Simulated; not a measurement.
Species: Ar7+. Configuration: [He] 2s2 2p(1/2: 1, 3/2: 4) 3s2 (not the ground configuration). All-electron calculation, Dirac Kohn-Sham, BLYP, spin-unpolarised, spherical densities, finite nucleus; Fermi nuclear charge, rms radius 3.4274 fm. Program: a radial shooting solver on a logarithmic mesh with Libxc functionals.

Unscreened Slater integrals over Kohn-Sham orbitals (cm^-1). Large and small components are both included.

| integral | value |
|---|---|
| F0(3s1/2,3s1/2) | 176820 |
| F0(3s1/2,2p3/2) | 232590 |
| G1(3s1/2,2p3/2) | 21667 |
| F0(3s1/2,2p1/2) | 232770 |
| G1(3s1/2,2p1/2) | 21680 |
| F0(3s1/2,2s1/2) | 229170 |
| G0(3s1/2,2s1/2) | 17284 |
| F0(2p3/2,2p3/2) | 554570 |
| F2(2p3/2,2p3/2) | 259970 |
| F0(2p3/2,2p1/2) | 556290 |
| G2(2p3/2,2p1/2) | 260000 |
| F0(2p3/2,2s1/2) | 517650 |
| G1(2p3/2,2s1/2) | 302910 |
| F0(2p1/2,2p1/2) | 558030 |
| F0(2p1/2,2s1/2) | 518970 |
| G1(2p1/2,2s1/2) | 302620 |
| F0(2s1/2,2s1/2) | 493390 |

Timing: the calculation behind this took 0.07 s (wall time) on one thread (processor not recorded).
